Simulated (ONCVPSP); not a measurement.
**What the settings do to the ONCV potential of Ag**

Base potential:

ONCVPSP 4.0.1 input, shortened (lines: element, Z, core and valence counts, functional; n l f; lmax; l rc ep ncon nbas qcut; lloc lpopt rc5 dvloc0; l nproj debl; icmod fcfact rcfact), LDA (Perdew-Zunger), scalar-relativistic:

```
  Ag 47.00    6    4        3      upf
    1    0    2.00
    2    0    2.00
    2    1    6.00
    3    0    2.00
    3    1    6.00
    3    2   10.00
    4    0    2.00
    4    1    6.00
    4    2   10.00
    5    0    1.00
    3
    0    1.75    0.00    4    9    6.20
    1    1.25    0.00    4    8   13.10
    2    1.55    0.00    4    9   12.00
    3    1.70    0.37    4    8    6.20
    4    5    0.90    0.00
    0    2    2.80
    1    2    2.70
    2    2    1.70
    3    2    2.80
    0    0.00    0.00
```

Cutoffs, loose and tight: the cutoffs (Ha) at which the residual kinetic energy of the hardest occupied pseudo-wave falls to 1 and 0.1 mHa per electron. They do not see the model core or the augmentation charge, which bear on the density cutoff. Test errors are all-electron minus pseudo excitation energies from the reference, over the configurations 4s2 4p6 4d10 5s0; 4s2 4p6 4d9 5s0; 4s2 4p6 4d8 5s0; 4s2 4p6 4d9 5s2. A dash means not determined; rows that change the core or the reference have their own tests.

```tsv
change	outcome	cutoff, loose	cutoff, tight	bound ghosts	GHOST(+) flags above zero	largest test error (meV)
base	generated	50 Ha	60 Ha	none	s	-7.0
s: qcut 4.3; p: qcut 9; d: qcut 8.3; f: qcut 4.3	failed: ERROR pspot: first pseudo wave function has node, program will stop	–	–	–	–	–
s: rc 1.58	generated	50 Ha	60 Ha	none	s	-7.0
core correction polynomial model core, fcfact 0.65	generated	50 Ha	60 Ha	none	s	-7.5
functional PBE; d: rc 1.25, qcut 14.9	generated	50 Ha	60 Ha	none	s	-7.3
p: qcut 18.8	failed: ERROR pspot: first pseudo wave function has node, program will stop	–	–	–	–	–
all radii scaled by about 0.85 (s 1.48, p 1.06, d 1.32, f 1.44 bohr); local potential polynomial inside 0.76 bohr (lpopt 5, dvloc0 0 Ha)	failed: ERROR pspot: first pseudo wave function has node, program will stop	–	–	–	–	–
```

Run times: 7 timed runs behind this (3 unconverged or failed) lasted 0.86 to 6.7 s of wall time each (median 5.7 s), on one thread (processor not recorded).
